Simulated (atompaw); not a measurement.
## magnesium (Mg): PAW (atompaw) pseudisation with PBE, scalar-relativistic reference atom.

magnesium, PAW, made with atompaw 4.2.0.5 (PBE, scalar-relativistic). Core [Ne], reference 3s1.5 3p0.5. Waves: 3s (bound): rc 2.55 bohr; 3s channel at 0.05 Ry: rc 2.55 bohr; 3p (bound): rc 2.55 bohr; 3p channel at 2.35 Ry: rc 2.45 bohr. Local part: bessel scheme, radius 2.20 bohr. Core correction: smooth core density matched at 2.40 bohr. Augmentation charge: sinc compensation charge, radius 2.45 bohr; PAW radius 2.55 bohr; waves and projectors: custom rrkj gramschmidtortho.

What the tests gave:

- Cutoffs needed: 6 Ry and 6 Ry (the cutoffs (Ry, on a coarse ladder) from which the occupation-weighted sum of valence levels, in a spherical-Bessel basis at the reference potential, stays within 10 and 1 mRy of its value at 400 Ry)
- Ghost test: no extra level below or beside the all-electron valence levels (s, p, d, f tested) (spherical-Bessel basis up to 400 Ry, 20 bohr box)
- Lowest eigenvalue of the overlap operator: 0.48 (s channel)
- Overlap eigenvalues printed by atompaw (projector basis): 0.0141, 0.509, 1.85, 7.39
- Share of each valence orbital outside the PAW sphere: 3s 62 %, 3p 85 %

Generation and tests took about 1.2 s on one core of a shared server CPU.
